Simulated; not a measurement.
Relaxation path of C2H6Ge2 (intended: SMILES [GeH3][GeH]1[CH]=[CH]1) (unrefined distance-geometry conformer 3). Method: PBE0/def2-TZVP, restricted.

```xyz
10

Ge    -0.7187     1.0189     1.3566
Ge    -0.5273    -0.5674    -0.3896
C      0.7523    -0.3220    -1.7865
C      1.2804    -1.0811    -0.8181
H     -2.0809     0.8386     2.0600
H      0.3828     0.7791     2.4295
H     -0.5708     2.4774     0.8702
H     -1.6342    -1.6180    -0.5277
H      0.9859     0.1251    -2.7639
H      2.1305    -1.6507    -0.4306
```
Charge 0, spin multiplicity 1.

Energy above the end point at the optimiser's evaluations (trial steps that it rejected included):

```
evaluation | kcal/mol
        1 | ############################## 3.32
        2 | ######### 1.03
        3 | ### 0.28
        4 |  0.05
        5 |  0.01
        6 |  0.01
        7 |  0.00
        8 |  0.00
```

Distances along the way (Å):

| evaluation | Ge1–Ge2 | C3–C4 | Ge1–H6 |
|---|---|---|---|
| 1 | 2.37 | 1.34 | 1.56 |
| 2 | 2.42 | 1.32 | 1.54 |
| 3 | 2.43 | 1.31 | 1.54 |
| 5 | 2.42 | 1.32 | 1.54 |
| 6 | 2.42 | 1.32 | 1.54 |
| 8 | 2.42 | 1.32 | 1.54 |

Outcome: the intended bonds are there; first-order saddle, 62i cm⁻¹ (Cs). Following the imaginary mode down leads 0.40 kcal/mol lower, to a minimum (same bonds; Cs).
